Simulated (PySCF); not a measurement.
# What settings do to a single point of BiF5

The sound run of BiF5 (singlet) uses PySCF 2.14.0, RKS PBE0, Bi def2-SVP with ECP60, F def2-SVP; non-relativistic Hamiltonian with scalar-relativistic core potentials where named; density fitting; no spin-orbit coupling, grid (50, 194), threshold 1e-8 Eh and 55 cycles, at the relaxed geometry:

```xyz
6

Bi    0.0000    0.0000    0.0067
F     0.0000    0.0000    1.9947
F     1.9982    0.0000   -0.0430
F     0.0000    1.7762   -0.8937
F    -1.9982    0.0000   -0.0430
F     0.0000   -1.7762   -0.8937
```

There Bi1 has a Mulliken charge of 1.81 e and the dipole about the centre of mass is 0.18 D. Each run below changes one thing and starts from free metal ions and neutral atoms unless it says otherwise; with 55 cycles, smearing, a level shift and second-order steps follow where DIIS fails, and their cycles count. Energy shifts count from the sound run.

```csv
change,outcome,cycles,energy shift (eV),largest force component (eV/Å),charge on Bi1 (e),dipole about the centre of mass (D)
all coordinates × 0.94,converged,8,1.09,4.15,1.90,0.19
"grid (10, 14)",converged,9,24.77,10.41,1.78,0.23
threshold 1e-05,converged,7,0.0000,0.00,1.81,0.18
start from a density of up to 30 smeared cycles (not counted),converged,7,0.0000,0.00,1.81,0.18
```

(1) How does the run with this change end: cycle limit 3?

Unsound on purpose, so not properties of the compound: grid (10, 14).

Forces carry noise of the integration grid, about 0.01 to 0.03 eV/Å.

Results:

(1) outcome not converged, cycles 3.

Run times: 7 timed runs behind this (inputs of 6 atoms; 1 unconverged or failed) lasted 0.6 to 30 s of wall time each (median 3.1 s), on 2 threads of Intel Xeon Platinum 8375C (Ice Lake). The hosts were shared, so the times are rough.
